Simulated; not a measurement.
Reactions of AlH5OSeSi, SMILES `[OH][AlH][SiH2][SeH]`.

Isolated molecules relaxed with PBE0-D4/def2-TZVP; ΔE leaves out vibrations. CBS: MP2 limit from def2 TZ/QZ plus the TZ coupled-cluster correction, frozen cores. This one scheme is used for every species. Functionals use def2-TZVPP. Elements past krypton have def2 core potentials. For In, Se outer-core shells are correlated without core-valence functions, which leaves a few kJ/mol of doubt a bond. Scalar relativity is left out up to krypton. Each species was taken in one conformer, which may not be the lowest. Close contacts that the SMILES don't draw, and that count in the energies: S···B 2.17 Å in `BC=S`.

| reaction | CCSD(T)/CBS(def2) (kJ/mol) |
| --- | --- |
| `[OH][AlH][SiH2][SeH]` + H₂Se → `[SeH][SeH]` + `[OH][AlH][SiH3]` | 67 |
| `[OH][AlH][SiH2][SeH]` + `BC=S` → `S=C[SiH2][SeH]` + `[BH2][AlH][OH]` | 68 |
| `[OH][AlH][SiH2][SeH]` + `B[SeH]` → `[OH][AlH][BH][SeH]` + `[SiH3][SeH]` | 21 |
| `[OH][AlH][SiH2][SeH]` + `C[SiH3]` → `C[SiH2][AlH][OH]` + `[SiH3][SeH]` | 11 |
| `[OH][AlH][SiH2][SeH]` + `[SiH3]P` → `[OH][AlH][SiH2]P` + `[SiH3][SeH]` | 1 |
| `[OH][AlH][SiH2][SeH]` + `[InH3]` → `[SeH][InH2]` + `[OH][AlH][SiH3]` | ? |
| `[OH][AlH][SiH2][SeH]` + CH₄ → `[CH3][AlH][SiH2][SeH]` + H₂O | ? |
| `[OH][AlH][SiH2][SeH]` + `CN[SiH3]` → `[OH][AlH][CH2]N[SiH3]` + `[SiH3][SeH]` | 20 |
| `[OH][AlH][SiH2][SeH]` + `C=COCO` → `C=C[O][AlH][OH]` + `OC[SiH2][SeH]` | -156 |
| `[OH][AlH][SiH2][SeH]` + H₂O → `[OH][AlH][SiH2]O` + H₂Se | ? |

(1) Fill in the missing values. (Best estimate.)

Largest T1 diagnostic: 0.021, for `BC=S`.

Results:

(1) Computed: `[OH][AlH][SiH2][SeH]` + `[InH3]` → `[SeH][InH2]` + `[OH][AlH][SiH3]`: -64.9 kJ/mol; `[OH][AlH][SiH2][SeH]` + CH₄ → `[CH3][AlH][SiH2][SeH]` + H₂O: +147.3 kJ/mol; `[OH][AlH][SiH2][SeH]` + H₂O → `[OH][AlH][SiH2]O` + H₂Se: +1.1 kJ/mol.

Wall-clock times of runs on species here (3 to 13 atoms): PBE0-D4/def2-TZVPP single point (25 runs), 0.2 to 5.5 s each; PBE0-D4/def2-TZVP relaxation (25 runs), 0.8 s to 3.3 min each; CCSD(T)/def2-TZVPP single point (25 runs), 0.3 s to 7.9 min each; PBE0-D4/def2-TZVP vibrational analysis (21 runs), 0.8 s to 4.2 min each. They ran on 2 to 4 threads of various AMD EPYC, Arm Neoverse and Intel Xeon processors (where recorded). Some hosts were shared, so the times are rough. The program was a development build.
